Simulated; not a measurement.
`S[SiH](S)Cl` + `C=NC=N` → `C=N[SiH](S)S` + `N=CCl`  (formal exchange of groups at the Si–Cl bond)

Program: an electronic-structure code. Geometries: PBE0-D4/def2-TZVP. ΔE: electronic, gas phase. CCSD(T)/CBS is the MP2 limit (def2-TZVPP, def2-QZVPP) plus CCSD(T) − MP2 in def2-TZVPP, frozen cores. This one scheme is used for every species. Functionals use def2-TZVPP. B3LYP here is the variant with VWN-RPA as its local correlation; programs differ in this. HSE06 is defined as in plane-wave codes. Each species was taken in one conformer, which may not be the lowest.

| level | ΔE (kcal/mol) | difference from CCSD(T)/CBS |
| --- | --- | --- |
| LDA (SPW92) | 20.1 | -0.4 |
| PBE-D4 | 19.3 | -1.2 |
| revPBE-D4 | 18.9 | -1.6 |
| BLYP-D4 | 18.1 | -2.4 |
| r2SCAN-D4 | 20.1 | -0.4 |
| B97M-V | 20.9 | 0.4 |
| PBE0-D4 | 20.6 | 0.1 |
| B3LYP-D4 | 19.3 | -1.2 |
| r2SCANh-D4 | 20.4 | -0.1 |
| r2SCAN0-D4 | 20.9 | 0.4 |
| HSE06-D4 | 20.6 | 0.1 |
| BHLYP-D4 | 20.8 | 0.3 |
| CAM-B3LYP-D4 | 19.7 | -0.8 |
| ωB97X-V | 20.1 | -0.4 |
| ωB97M-V | 20.0 | -0.5 |
| B2PLYP | 19.8 | -0.7 |
| PBE | 19.5 | -1.0 |
| revPBE | 19.2 | -1.3 |
| BLYP | 18.4 | -2.1 |
| r2SCAN | 20.2 | -0.3 |
| PBE0 | 20.8 | 0.3 |
| B3LYP | 19.6 | -0.9 |
| r2SCANh | 20.6 | 0.1 |
| HSE06 | 20.8 | 0.3 |
| BHLYP | 21.0 | 0.5 |
| CAM-B3LYP | 19.9 | -0.6 |
| LC-ωPBE | 20.2 | -0.3 |
| RPA@PBE/def2-TZVPP | 19.4 | -1.1 |
| HF/def2-SVP | 24.3 | 3.8 |
| MP2/def2-SVP | 21.8 | 1.3 |
| CCSD/def2-SVP | 22.4 | 1.9 |
| CCSD(T)/def2-SVP | 22.3 | 1.8 |
| HF/def2-TZVPP | 21.8 | 1.3 |
| MP2/def2-TZVPP | 20.1 | -0.4 |
| SCS-MP2/def2-TZVPP | 19.7 | -0.8 |
| CCSD/def2-TZVPP | 20.3 | -0.2 |
| CCSD(T)/def2-TZVPP | 20.1 | -0.4 |
| HF/def2-QZVPP | 21.5 | 1.0 |
| SCS-MP2/def2-QZVPP | 19.9 | -0.6 |
| HF/CBS(def2) | 21.5 | 1.0 |
| CCSD(T)/CBS | 20.5 | 0 |

Largest T1 diagnostic among the species: 0.014.

From PBE to PBE0 (25 % exact exchange), in def2-TZVPP and without D4, ΔE moves by +1.3 kcal/mol. In def2-TZVPP, CCSD(T) changes the Hartree–Fock value by −1.6 kcal/mol (the triples alone add −0.1 kcal/mol) and MP2 changes it by −1.6 kcal/mol.

CCSD(T)/CBS has its own doubt, a few kJ/mol and more with outer-core shells, so smaller differences from it don't rank the levels.

Wall times of runs on species here (5 to 10 atoms): BLYP-D4/def2-TZVPP single point (4 runs), 1 to 3.4 s each; LC-wPBE/def2-TZVPP single point (4 runs), 1.2 to 4.2 s each; CAM-B3LYP-D4/def2-TZVPP single point (4 runs), 1.4 to 6 s each; r2SCANh-D4/def2-TZVPP single point (4 runs), 2.3 to 10 s each; wB97M-V/def2-TZVPP single point (4 runs), 4.7 to 20 s each; PBE0-D4/def2-TZVP vibrational analysis (4 runs), 28 s to 2.9 min each. They ran on 2 to 4 threads of Arm Neoverse V1 or Intel Xeon Platinum 8375C (where recorded). Some hosts were shared, and the program was a development build.
